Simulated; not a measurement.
Reaction (formal exchange of groups at the Si–Si bond): `[SiH3][SiH2][GeH2][GeH2][SiH2][GeH3]` + `C#CC` → `C#CC[SiH3]` + `[SiH3][GeH2][GeH2][SiH2][GeH3]`

Program: an electronic-structure code. Geometries: PBE0-D4/def2-TZVP. ΔE: electronic, gas phase. CCSD(T)/CBS adds triple-zeta CCSD(T) − MP2 to the extrapolated MP2 energy (def2 sets, frozen cores). This one scheme is used for every species. Functionals use def2-TZVPP. B3LYP here is the variant with VWN-RPA as its local correlation; programs differ in this. For Ge outer-core shells are correlated without core-valence functions, which leaves a few kJ/mol of doubt a bond. Scalar relativity is left out up to krypton. One conformer a species, not always the lowest.

| level | ΔE (kJ/mol) |
| --- | --- |
| revPBE-D4 | 25.3 |
| ωB97M-V | 11.7 |
| PBE-QIDH | 16.1 |
| B3LYP | 10.4 |
| RPA@PBE/def2-TZVPP | 12.7 |
| HF/def2-SVP | 4.1 |
| MP2/def2-TZVPP | 10.1 |
| SCS-MP2/def2-TZVPP | 7.6 |

Question: What does CCSD(T)/CBS give? (Estimate.)

Answer: The calculation gave: +16.4 kJ/mol. The listed levels differ from it by 8.9, -4.7, -0.3, -6.0, -3.7, -12.3, -6.3, -8.8 kJ/mol.

Largest T1 diagnostic among the species: 0.013.

In def2-TZVPP, CCSD(T) changes the Hartree–Fock value by +14.6 kJ/mol (the triples alone add +2.1 kJ/mol) and MP2 changes it by +9.0 kJ/mol. Leaving LDA and LC-ωPBE aside and taking each functional with its dispersion term where it has one, the values, not all of them listed here, spread over 17.1 kJ/mol, from B2PLYP to PBE-D4.

CCSD(T)/CBS has its own doubt, a few kJ/mol and more with outer-core shells, so smaller differences from it don't rank the levels.

Wall-clock times of runs on species here (7 to 10 atoms): LC-wPBE/def2-TZVPP single point (2 runs), 0.75 to 2.1 s each; PBE0-D4/def2-TZVP vibrational analysis (2 runs), 21 s to 1.9 min each. They ran on 2 to 4 threads of AMD EPYC 9R14 or Arm Neoverse V1. The hosts were shared, so the times are rough. The program was a development build.
